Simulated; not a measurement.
The nuclear charge of neutral fermium is varied continuously with 100 electrons held in [Rn] 5f12 7s2. Method: scalar-relativistic Kohn-Sham, LDA (Slater exchange, Perdew-Wang correlation), spin-polarised, spherical densities, finite nucleus; open shells are filled with parallel spins first (spin-orbit coupling, left out, can overturn this in heavy ions); Fermi nuclear charge, rms radius 5.89 fm (estimated from 0.836 A^(1/3) + 0.57 fm); computed with a radial shooting solver on a logarithmic mesh with Libxc functionals. By the Hellmann-Feynman theorem dE/dZ = E(electron-nucleus)/Z, the electronic potential at the nucleus (averaged over a nucleus of fixed radius). The scalar-relativistic energy here is not variational (the density holds large components alone), so the two differ by a part that grows with Z.

Z      E (hartree)  E(electron-nucleus)/Z (hartree)  HOMO  e(HOMO) (eV)  <r> HOMO (bohr)
99.8   -34495.1860                         -889.338    5f        -2.330            1.157
100    -34676.1507                         -892.571    7s        -4.204            3.821
100.2  -34857.7864                         -895.810    7s        -5.503            3.674
100.4  -35040.0945                         -899.056    7s        -6.879            3.546
100.6  -35223.0768                         -902.310    7s        -8.325            3.434
100.8  -35406.7350                         -905.571    7s        -9.836            3.333
101    -35591.0710                         -908.842    7s       -11.408            3.242

The central difference of E at Z = 100 is -906.501 hartree, to compare with the third column; the second derivative is -16.8 hartree.

Time and hardware: 7 timed runs behind this took 0.37 to 0.4 s of wall time each (median 0.38 s), on one thread (processor not recorded).
